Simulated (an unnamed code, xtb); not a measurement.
One start relaxed at several levels (xtb for GFN2-xTB, else the unnamed code in def2-TZVP; correlated levels with the program's default frozen cores; the unnamed code runs restricted): GeH4 (intended: SMILES [GeH4]), bond Ge1-H3 stretched by 1.4 A.

```xyz
5

Ge    -0.2117    -0.1779    -0.0250
H      0.2985    -1.4661    -0.5544
H      1.9748     1.6791     0.2616
H     -0.8523    -0.4058     1.2926
H     -1.2094     0.3706    -0.9748
```
Charge 0, spin multiplicity 1.

Bonds are judged by distance (1.2 times the sum of covalent radii, 1.32 for bridging hydrogen, 1.5 where pieces are held stiffly; atoms across a flat four-ring of two O, N, S or halogen bridges, and doubly bridged s-block atoms, are not joined).

```tsv
level	first stationary point	lowering from it (kcal/mol)	final structure	point group	Ge–H bonds (Å)	lowest mode (cm⁻¹)	rough cost (core-s, shared machine)
GFN2-xTB	minimum	0.0	same bonds	Td	1.483	766	-
HF	minimum	0.0	same bonds	Td	1.534	908	10
MP2	minimum	0.0	same bonds	Td	1.525	851	20
CCSD(T)	minimum	0.0	same bonds	Td	[?]	[?]	200
```

### Question
Estimate the withheld CCSD(T) entries.

### Answer

- CCSD(T), Ge–H bonds (Å): 1.532
- CCSD(T), lowest mode (cm⁻¹): 832
